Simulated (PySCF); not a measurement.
In(Cl)2(NHMe) (CH4Cl2InN), SMILES C[NH][In]([Cl])[Cl].

Coordinates come from a r2SCAN-D4/def2-SVP optimisation. The structure was generated by enumeration; whether it is a known compound was not checked. The def2 effective core potentials stand for the cores of In; spin–orbit coupling is left out. Other conformers were not sampled.

Calculation: TDA-B3LYP/def2-SVPD (PySCF 2.14.0).

Vertical excitations. Isolated molecule, no solvent.

Computed lowest excited states:
| state | energy (eV) | λ (nm) | f | main pairs |
|---|---|---|---|---|
| S1 | 3.50 | 354 | 0.027 | HOMO→LUMO 95 % |
| S2 | 4.95 | 250 | 0.005 | HOMO→LUMO+1 57 %, HOMO−2→LUMO 39 % |
| S3 | 5.04 | 246 | 0.019 | HOMO−1→LUMO 86 % |
| S4 | 5.09 | 244 | 0.006 | HOMO−3→LUMO 87 % |
| S5 | 5.27 | 235 | 0.094 | HOMO−2→LUMO 53 %, HOMO→LUMO+1 27 %, HOMO−5→LUMO 12 % |
| S6 | 5.48 | 226 | 0.042 | HOMO−4→LUMO 95 % |
| S7 | 6.08 | 204 | 0.003 | HOMO→LUMO+2 93 % |
| S8 | 6.29 | 197 | 0.011 | HOMO−1→LUMO+1 48 %, HOMO−2→LUMO+1 34 %, HOMO−5→LUMO 11 % |
| S9 | 6.29 | 197 | 0.010 | HOMO−1→LUMO+1 49 %, HOMO−2→LUMO+1 37 %, HOMO−5→LUMO 11 % |
| S10 | 6.35 | 195 | 0.019 | HOMO−3→LUMO+1 62 %, HOMO−6→LUMO 34 % |
| T1 | 2.91 | 426 | 0 | HOMO→LUMO 98 % |
| T2 | 4.27 | 291 | 0 | HOMO→LUMO+1 98 % |
| T3 | 4.66 | 266 | 0 | HOMO−1→LUMO 92 % |
| T4 | 4.72 | 263 | 0 | HOMO−2→LUMO 91 % |
Triplets are in the Tamm–Dancoff approximation.
